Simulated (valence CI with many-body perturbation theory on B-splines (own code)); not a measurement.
Bk LIX: key properties

Calculated by relativistic CI+MBPT: three valence electrons over a frozen Dirac-Fock core [Kr], radial functions for each j: 7 s, 7 p, 8 d, 6 f, 4 g, 1 h, with the one-electron correlation potential Σ1, the two-electron term Σ2, the three-electron term Σ3, Breit, model QED; selected CI, second order for the rest, scaled by the run's own slope (own B-spline code, finite nucleus).

No measured spectrum was set against this ion. As an estimate, large intervals hold to a few tenths of a per cent, small ones and those within an open d or f shell to about a per cent. The list stops below the first excitations out of the core. Only levels of the ground parity were solved; by the run's estimate the other parity begins above the list, which can be wrong where configurations are misplaced.

Levels are named by their leading jj configuration (3d3/2^4 stands for four electrons in 3d with j = 3/2), which in mixed levels can hold well under half, so a name can repeat and another be missing.

Rates and lifetimes use the calculated energies. Strong lines usually hold to 10 to 20 %, long lifetimes can be off by a factor of two.

Question: What is the ground level?

Answer: (4d3/2^3) J=3/2, composition 42 % 4d3 2D + 39 % 4d3 4F + 13 % 4d3 2P, g = 0.754.

Question: How well does LS coupling describe the low levels?

Answer: Among the lowest 16 levels the leading LS term, summed over configurations, holds 58 % on average. For single configurations the figures are 58 % in LS and 99 % in jj coupling. Terms mix most in the J = 3/2 level at 75.44 eV, where the leading one holds 38 %.

Question: What is the ionisation energy?

Answer: 3711.5 eV; NIST lists 3709 ± 6 eV (theoretical).

Cost: the calculation behind this took 57 s (wall time) on one thread of Arm Neoverse N1. The host was shared with other jobs.
